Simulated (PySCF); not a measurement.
Isomers of C3H11NSi2. Method used: PySCF 2.14.0, density-fitted response routines, TDDFT CAM-B3LYP/def2-SVPD, vertical, gas phase, core orbitals frozen in the response. Geometries: PBE0-D3(BJ)/def2-SVP; one conformer of each isolated species. Triplets are in the Tamm–Dancoff approximation. 'Strongest' means the level of largest summed f among the lowest 10 singlets; it needn't be the same kind of state in each.

**Question.** Rank by computed LUMO energy, lowest first.
A. `C=CC[SiH2][SiH2]N`
B. `C(=C\[SiH2]NC)/[SiH3]`
C. `C=CC[Si@@H]([SiH3])N`
D. `CN[SiH]1C[SiH2]C1`

**Answer.** B (0.19 eV), A (0.78 eV), C (0.98 eV), D (1.11 eV).

| SMILES | LUMO (eV) | f (S1) | strongest (eV) | S1 (eV) | α (au) | f (strongest) | S1 mainly |
| --- | --- | --- | --- | --- | --- | --- | --- |
| CN[SiH2]/C=C/[SiH3] | 0.19 | 0.004 | 6.71 | 5.42 | 103.7 | 0.45 | H→L (83%) |
| C=CC[SiH2][SiH2]N | 0.78 | 0.004 | 6.62 | 5.98 | 105.7 | 0.34 | H-1→L (53%) |
| C=CC[Si@H](N)[SiH3] | 0.98 | 0.011 | 6.85 | 6.13 | 103.9 | 0.35 | H-1→L (64%) |
| CN[SiH]1C[SiH2]C1 | 1.11 | 0.001 | 7.41 | 6.01 | 95.2 | 0.04 | H→L+1 (42%) |

H and L stand for HOMO and LUMO.

- `CN[SiH2]/C=C/[SiH3]`: Löwdin shares by element: HOMO nitrogen 55%, carbon 12% or more, silicon 10% or more, hydrogen 6% or more (atoms not listed hold the other 17%); LUMO carbon 61% or more, silicon 18% (atoms not listed hold the other 21%).
- `C=CC[SiH2][SiH2]N`: Löwdin shares by element: HOMO carbon 60%, silicon 11% or more (atoms not listed hold the other 29%); LUMO silicon 41%, nitrogen 13%, hydrogen 12% or more (atoms not listed hold the other 34%).
- `C=CC[Si@H](N)[SiH3]`: Löwdin shares by element: HOMO carbon 64%, silicon 9% or more (atoms not listed hold the other 27%); LUMO silicon 38%, hydrogen 22% or more (atoms not listed hold the other 40%).
- `CN[SiH]1C[SiH2]C1`: Löwdin shares by element: HOMO nitrogen 46%, silicon 11% or more, carbon 9% or more, hydrogen 8% or more (atoms not listed hold the other 26%); LUMO silicon 27%, carbon 20% or more (atoms not listed hold the other 54%).

Run times: 4 timed runs behind this (TDDFT CAM-B3LYP/def2-SVPD; inputs of 17 atoms) needed 1.8 to 2.5 min of wall time each, on one thread of Arm Neoverse V1 (where recorded). Some hosts were shared with other jobs.
